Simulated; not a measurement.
Kinetic energies: the exact non-interacting value of the Kohn-Sham orbitals and orbital-free approximations, as 100 (|E| - |E exact|)/|E exact|, negative where the magnitude is too small. Species: Rf3+ [Rn] 5f14 7s1; Am [Rn] 5f7 7s2; Ge17+ [Ne] 3s2 3p3; Ca+ [Ar] 4s1; Zr4+ [Kr]. All-electron calculation, non-relativistic Kohn-Sham, exchange-only B88, spin-polarised, spherical densities, point nucleus. Program: a radial shooting solver on a logarithmic mesh with Libxc functionals. Every spin shell is full or empty, so the densities are truly spherical. Functionals are evaluated on that one density, not self-consistently.

| functional | Rf3+ | Am | Ge17+ | Ca+ | Zr4+ |
|---|---|---|---|---|---|
| exact (hartree) | 34335.4 | 27696.1 | 1922.25 | 676.558 | 3536.29 |
| Thomas-Fermi | -4.23 | -4.35 | -6.74 | -6.95 | -5.67 |
| TF + vW | +28.17 | +29.05 | +46.62 | +49.73 | +39.15 |
| TF + vW/9 | -0.63 | -0.64 | -0.81 | -0.65 | -0.69 |
| TF + vW/5 | +2.25 | +2.33 | +3.93 | +4.39 | +3.30 |
| LC94 | +0.04 | +0.04 | -0.09 | +0.08 | +0.07 |
| APBEK | +0.06 | +0.06 | 0.00 | +0.20 | +0.14 |
| revAPBEK | +0.18 | +0.19 | +0.29 | +0.51 | +0.34 |
| Thakkar | -0.84 | -0.81 | -0.46 | -0.21 | -0.49 |
| Pearson | -0.76 | -0.77 | -1.48 | -1.41 | -0.99 |
| LKT | +14.43 | +14.93 | +25.91 | +27.94 | +20.96 |
| PG1 | +11.22 | +11.62 | +20.75 | +22.44 | +16.54 |
| Ernzerhof | -0.45 | -0.45 | -0.29 | -0.12 | -0.36 |

Timing: 5 timed runs behind this took 0.23 to 0.65 s of wall time each (median 0.46 s), on one thread (processor not recorded).
